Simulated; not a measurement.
[FeCp(C6H5CCH)]+ (C₁₃H₁₁Fe⁺). Charge 1, multiplicity 1. Geometry r2SCAN-D4/def2-SVP; atoms count from 1.

Cartesian coordinates in Å:
```
Fe 0.252 -0.343 0.014
C 2.139 -1.132 -0.178
C 2.148 -0.033 0.736
C 1.680 1.125 0.039
C 1.383 0.742 -1.305
C 1.666 -0.654 -1.440
H 2.419 -2.161 0.054
H 2.435 -0.075 1.788
H 1.537 2.119 0.466
H 0.977 1.393 -2.081
H 1.522 -1.254 -2.339
C -1.537 0.728 0.207
C -1.803 2.107 -0.026
C -2.055 3.281 -0.217
C -1.630 -0.223 -0.859
C -1.285 -1.578 -0.644
C -0.831 -2.009 0.629
C -0.734 -1.076 1.692
C -1.076 0.281 1.487
H -2.290 4.319 -0.384
H -1.900 0.127 -1.858
H -1.292 -2.276 -1.486
H -0.491 -3.037 0.769
H -0.313 -1.386 2.653
H -0.922 1.016 2.281
```

Single mean-field runs in def2-TZVP are fitted with def2-universal-jkfit. The restricted singlet is unstable towards broken spin symmetry in Hartree–Fock (as tested in another run); at PBE0-D4/def2-TZVP this wasn't settled.

Question: Estimate the Mulliken populations from the PBE0/def2-TZVP orbitals of the program.

Answer: 
```
atom  charge (e)  d electrons
 Fe1        0.01         6.84
  C2       -0.10            –
  C3       -0.07            –
  C4       -0.11            –
  C5       -0.10            –
  C6       -0.07            –
  H7        0.16            –
  H8        0.16            –
  H9        0.17            –
 H10        0.17            –
 H11        0.16            –
 C12        0.24            –
 C13       -0.18            –
 C14       -0.04            –
 C15       -0.12            –
 C16       -0.08            –
 C17       -0.09            –
 C18       -0.06            –
 C19       -0.11            –
 H20        0.22            –
 H21        0.17            –
 H22        0.16            –
 H23        0.16            –
 H24        0.16            –
 H25        0.17            –
```
Mulliken values depend strongly on the basis.

Question: And the Mayer bond orders between heavy atoms (over 0.3)?

Answer: Fe1–C2 0.50 (2.05 Å); Fe1–C3 0.51 (2.05 Å); Fe1–C4 0.52 (2.05 Å); Fe1–C5 0.52 (2.05 Å); Fe1–C6 0.50 (2.05 Å); Fe1–C15 0.44 (2.08 Å); Fe1–C16 0.42 (2.08 Å); Fe1–C17 0.42 (2.08 Å); Fe1–C18 0.41 (2.08 Å); Fe1–C19 0.43 (2.08 Å); C2–C3 1.20 (1.43 Å); C2–C6 1.20 (1.43 Å); C3–C4 1.18 (1.43 Å); C4–C5 1.19 (1.43 Å); C5–C6 1.20 (1.43 Å); C12–C13 1.32 (1.42 Å); C12–C15 1.09 (1.43 Å); C12–C19 1.11 (1.43 Å); C13–C14 2.67 (1.22 Å); C15–C16 1.23 (1.42 Å); C16–C17 1.20 (1.42 Å); C17–C18 1.20 (1.42 Å); C18–C19 1.24 (1.41 Å).
